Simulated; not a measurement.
Start from `CC[Si](O)(F)F` and change one atom or group to get `O[Si](O)(F)F`.

PBE0-D4/def2-TZVP geometries, multiplicity 1. Each molecule was computed in one conformer, which needn't be the lowest.

```csv
property,`CC[Si](O)(F)F`
size of the dipole moment (PBE/def2-TZVPP) / D,1.15
HOMO–LUMO gap (ωB97M-V/def2-TZVPP) / eV,13.50
LUMO energy (PBE0/def2-TZVPP) / eV,0.62
size of the dipole moment (B3LYP/def2-TZVPP) / D,1.17
HOMO energy (B3LYP/def2-TZVPP) / eV,-8.96
LUMO energy (PBE/def2-TZVPP) / eV,-0.25
```

(1) What does the change do to each property? (Estimate.)

Answers

(1) The program gave:
```tsv
property	`O[Si](O)(F)F`	shift
size of the dipole moment (PBE/def2-TZVPP) / D	0.17	-0.98
HOMO–LUMO gap (ωB97M-V/def2-TZVPP) / eV	14.47	0.97
LUMO energy (PBE0/def2-TZVPP) / eV	0.30	-0.32
size of the dipole moment (B3LYP/def2-TZVPP) / D	0.21	-0.96
HOMO energy (B3LYP/def2-TZVPP) / eV	-9.86	-0.90
LUMO energy (PBE/def2-TZVPP) / eV	-0.63	-0.38
```

With PBE0 the HOMO falls by 1.00 eV and the LUMO falls by 0.32 eV, so the gap widens by about 0.68 eV. PBE moves the HOMO by -0.57 eV and ωB97M-V by -1.22 eV. The zero-point energy changes by -135.4 kJ/mol with -15 modes. Dipoles are sizes alone; their direction can turn.

Positive LUMOs are unbound, so they and the gaps depend on the basis.

B3LYP here is the variant with VWN-RPA as its local correlation; programs differ in this.

Wall times of runs on species here (7 to 12 atoms): PBE0-D4/def2-TZVPP single point (2 runs), 3.4 to 3.8 s each; B97M-V/def2-TZVPP single point (2 runs), 10 s each; PBE0-D4/def2-TZVP relaxation (2 runs), 30 to 31 s each; PBE0-D4/def2-TZVP vibrational analysis (2 runs), 2.1 to 3.2 min each. They ran on 2 to 4 threads of Arm Neoverse V2 (where recorded). Some hosts were shared, so the times are rough. The program was a development build.
